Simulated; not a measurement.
Results of a calculation; reference values are marked as such.
Q: Md+, 100 electrons, occupied as [Rn] 5f11.5 7s1 7p1.5 (fractional occupations, a model configuration). Code: a radial shooting solver on a logarithmic mesh with Libxc functionals. Model: scalar-relativistic Kohn-Sham, SCAN, spin-unpolarised, spherical densities, finite nucleus; meta-GGA in the generalised Kohn-Sham scheme; Fermi nuclear charge, rms radius 5.89 fm (estimated from 0.836 A^(1/3) + 0.57 fm). Some entries of the table are withheld. Estimate them.

orbital  occ.  eigenvalue (eV)  r(max) (bohr)
1s          2        -146378.6       0.006773
2s          2              (1)        0.04151
2p          6        -22765.80        0.03659
3s          2        -7424.949         0.1183
3p          6        -5872.843            (2)
3d         10        -4712.934         0.1017
4s          2        -2013.219         0.2626
4p          6              (3)         0.2851
4d         10        -1062.885         0.2877
4f         14        -618.0118         0.2461
5s          2        -479.9493         0.5333
5p          6        -317.5816         0.5985
5d         10        -164.1511         0.6644
6s          2         -79.6442          1.114
6p          6         -42.0711          1.351
5f       11.5         -24.6074         0.7978
7s          1              (4)          2.774
7p        1.5          -7.4968          3.724

A: 
(1) 2s eigenvalue (eV): -28459.20
(2) 3p r(max) (bohr): 0.1235
(3) 4p eigenvalue (eV): -1507.029
(4) 7s eigenvalue (eV): -13.5169

Timing: the calculation behind this took 0.19 s of wall time on one thread (processor not recorded).
